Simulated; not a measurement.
Kinetic energies: the exact non-interacting value of the Kohn-Sham orbitals and orbital-free approximations, as 100 (|E| - |E exact|)/|E exact|, negative where the magnitude is too small. Species: Rn [Rn]; Sn3+ [Kr] 4d10 5s1; Np32+ [Kr] 4d10 4f14 5s1. Calculated with a radial shooting solver on a logarithmic mesh with Libxc functionals: non-relativistic Kohn-Sham, r2SCAN, spin-polarised, spherical densities, point nucleus; meta-GGA in the generalised Kohn-Sham scheme. Every spin shell is full or empty, so the densities are truly spherical. Functionals are evaluated on that one density, not self-consistently.

functional            Rn     Sn3+    Np32+
exact (hartree)  21866.5  6021.27  25871.9
Thomas-Fermi       -4.49    -5.28    -4.44
von Weizsacker    -65.44   -58.40   -65.59
TF + vW           +30.07   +36.32   +29.97
TF + vW/9          -0.65    -0.66    -0.62
TF + vW/5          +2.42    +3.04    +2.44
APBEK              +0.07    +0.14    +0.08
revAPBEK           +0.20    +0.32    +0.21
Perdew 92          -0.64    -0.65    -0.61
Thakkar            -0.78    -0.55    -0.77
Pearson            -0.79    -0.90    -0.79
LKT               +15.51   +19.23   +15.53

Run times: 3 timed runs behind this took 0.22 to 0.28 s of wall time each, on one thread (processor not recorded).
